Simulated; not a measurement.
A set of 12 reactions (redistribution), with CCSD(T)/CBS values in kJ/mol:

```json
{"reaction": "`C[SiH2]Cl` + `[BH2][GaH][CH2][SiH2]F` → `F[SiH2]C[SiH2]Cl` + `[BH2][GaH][CH3]`", "ΔE": "14.9"}
{"reaction": "`[OH][AlH][SbH][Cl]` + `BB(C)F` → `[BH2][AlH][OH]` + `C[B](F)[SbH][Cl]`", "ΔE": "62.2"}
{"reaction": "`FC([SiH3])[SiH2]S` + `N[SiH2][AlH][TeH]` → `N[SiH2][AlH][SiH2]S` + `FC([SiH3])[TeH]`", "ΔE": "125.0"}
{"reaction": "`C=N[SiH](C)[SiH3]` + `O[SiH](F)I` → `C[SiH]([SiH3])I` + `C=N[SiH](O)F`", "ΔE": "-29.0"}
{"reaction": "`B[Se]C=O` + `CO[SiH2][AlH2]` → `O=C[SeH]` + `BCO[SiH2][AlH2]`", "ΔE": "101.8"}
{"reaction": "`BOB(N)Cl` + `[GaH2][Br]` → `NB(Cl)Br` + `B[O][GaH2]`", "ΔE": "101.6"}
{"reaction": "`O[SiH2][CH2][ZnH]` + `O/C=[N]/[GaH2]` → `O/C=[N]/[ZnH]` + `O[SiH2][CH2][GaH2]`", "ΔE": "-10.6"}
{"reaction": "`BOB(N)Cl` + `[SiH3]N=C1CC1` → `BN=C1CC1` + `NB(Cl)O[SiH3]`", "ΔE": "-39.4"}
{"reaction": "`O[SiH2][CH2][ZnH]` + `[OH][Ga]1[CH2][S]1` → `O[SiH2][Ga]1[CH2][S]1` + `O[CH2][ZnH]`", "ΔE": "159.4"}
{"reaction": "`B[SiH2][B](O)[AlH2]` + `[SiH3][SiH2]CCl` → `B[SiH2][SiH2][SiH3]` + `O[B]([AlH2])CCl`", "ΔE": "-78.4"}
{"reaction": "`O[SiH](O)O[Si](O)(F)F` + `CN[Si](F)(F)F` → `O[SiH](O)N[Si](F)(F)F` + `CO[Si](O)(F)F`", "ΔE": "76.1"}
{"reaction": "`N[Si](O)(Cl)Br` + `C=N[SiH2]Cl` → `N[Si](O)(Cl)Cl` + `C=N[SiH2]Br`", "ΔE": "7.3"}
```

Isolated molecules relaxed with PBE0-D4/def2-TZVP; ΔE leaves out vibrations. CCSD(T)/CBS is the MP2 limit (def2-TZVPP, def2-QZVPP) plus CCSD(T) − MP2 in def2-TZVPP, frozen cores. This one scheme is used for every species. Double bonds are as drawn, so ΔE can hold a change between cis and trans. Functionals use def2-TZVPP. Elements past krypton have def2 core potentials. For Br, Ga, I, Sb, Se, Te outer-core shells are correlated without core-valence functions, which leaves a few kJ/mol of doubt a bond. Scalar relativity is left out up to krypton. One conformer a species, not always the lowest. Close contacts that the SMILES don't draw, and that count in the energies: S···Al 2.50 Å in `N[SiH2][AlH][SiH2]S`; Ga···O 2.24 Å in `O[SiH2][CH2][GaH2]`; Cl···Al 2.60 Å in `O[B]([AlH2])CCl`.

(1) Give the mean, mean absolute and largest difference (level minus CCSD(T)/CBS, kJ/mol) for: r2SCAN-D4, ωB97X-V, B2PLYP, PBE, r2SCAN, PBE0, HF/def2-TZVPP, MP2/def2-TZVPP, CCSD/def2-TZVPP, CCSD(T)/def2-TZVPP, HF/def2-QZVPP, SCS-MP2/def2-QZVPP, HF/CBS(def2), CCSD/CBS(def2). (Estimate.)

The largest T1 diagnostic in the set is 0.020, for `B[SiH2][B](O)[AlH2]` (customary mark 0.02).

CCSD(T)/CBS is a level of theory with its own doubt, and the functionals carry their triple-zeta basis error, so these figures describe this set and don't rank the functionals.

Results:

(1) Computed: 
```json
{"level": "r2SCAN-D4", "mean": "-0.1", "mean absolute": "5.5", "largest": "12.3"}
{"level": "ωB97X-V", "mean": "-1.0", "mean absolute": "2.6", "largest": "-9.3"}
{"level": "B2PLYP", "mean": "0.5", "mean absolute": "3.0", "largest": "6.9"}
{"level": "PBE", "mean": "-3.0", "mean absolute": "10.2", "largest": "-30.2"}
{"level": "r2SCAN", "mean": "-0.1", "mean absolute": "5.5", "largest": "12.7"}
{"level": "PBE0", "mean": "-1.4", "mean absolute": "5.2", "largest": "-17.3"}
{"level": "HF/def2-TZVPP", "mean": "3.9", "mean absolute": "12.6", "largest": "44.5"}
{"level": "MP2/def2-TZVPP", "mean": "1.2", "mean absolute": "4.1", "largest": "19.3"}
{"level": "CCSD/def2-TZVPP", "mean": "0.0", "mean absolute": "2.6", "largest": "6.8"}
{"level": "CCSD(T)/def2-TZVPP", "mean": "-0.3", "mean absolute": "1.7", "largest": "6.1"}
{"level": "HF/def2-QZVPP", "mean": "3.9", "mean absolute": "12.7", "largest": "44.1"}
{"level": "SCS-MP2/def2-QZVPP", "mean": "0.8", "mean absolute": "3.1", "largest": "11.1"}
{"level": "HF/CBS(def2)", "mean": "3.9", "mean absolute": "12.7", "largest": "44.0"}
{"level": "CCSD/CBS(def2)", "mean": "0.3", "mean absolute": "2.1", "largest": "7.4"}
```

Wall-clock times of runs on species here (4 to 14 atoms): PBE0-D4/def2-TZVPP single point (46 runs), 1.2 to 7 s each on 2 to 4 threads, plus one NVIDIA H100 GPU for 2 of the runs; r2SCAN-D4/def2-TZVPP single point (46 runs), 2 to 10 s each on 2 to 4 threads, plus one NVIDIA H100 GPU for 2 of the runs; MP2/def2-QZVPP single point (40 runs), 3.8 to 60 s each on 2 to 4 threads, plus one NVIDIA H100 GPU for 4 of the runs; CCSD(T)/def2-QZVPP single point (3 runs), 20 to 37 s each on one NVIDIA H100 GPU, with 2 threads; CCSD(T)/def2-TZVPP single point (43 runs), 3.1 s to 22 min each on 2 to 4 threads, plus one NVIDIA H100 GPU for 7 of the runs; PBE0-D4/def2-TZVP vibrational analysis (33 runs), 30 s to 5.1 min each on 2 to 4 threads, plus one NVIDIA H100 GPU for 3 of the runs. They ran on various AMD EPYC, Arm Neoverse and Intel Xeon processors (where recorded). Some hosts and some GPUs were shared, and the program was a development build.
